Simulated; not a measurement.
The nuclear charge of neutral moscovium is varied continuously with 115 electrons held in [Rn] 5f14 6d10 7s2 7p3 (a fixed model configuration). Method: scalar-relativistic Kohn-Sham, SCAN, spin-unpolarised, spherical densities, finite nucleus; meta-GGA in the generalised Kohn-Sham scheme; Fermi nuclear charge, rms radius 6.1 fm (estimated from 0.836 A^(1/3) + 0.57 fm); computed with a radial shooting solver on a logarithmic mesh with Libxc functionals. By the Hellmann-Feynman theorem dE/dZ = E(electron-nucleus)/Z, the electronic potential at the nucleus (averaged over a nucleus of fixed radius). The scalar-relativistic energy here is not variational (the density holds large components alone), so the two differ by a part that grows with Z.

Z       E (hartree)  E(electron-nucleus)/Z (hartree)  HOMO  e(HOMO) (eV)  <r> HOMO (bohr)
114.75  -50133.0171                         -1176.31    7p        -2.821            3.378
115     -50434.1677                         -1181.91    7p        -4.490            3.226
115.25  -50736.7841                         -1187.54    7p        -6.288            3.101
115.5   -51040.8746                         -1193.20    7p        -8.200            2.993
115.75  -51346.4487                         -1198.90    7p       -10.215            2.899
116     -51653.5152                         -1204.64    7p       -12.327            2.816

The central difference of E at Z = 115 is -1207.534 hartree, to compare with the third column; the second derivative is -23.5 hartree.

Timing: 6 timed runs behind this took 0.24 s of wall time each, on one thread (processor not recorded).
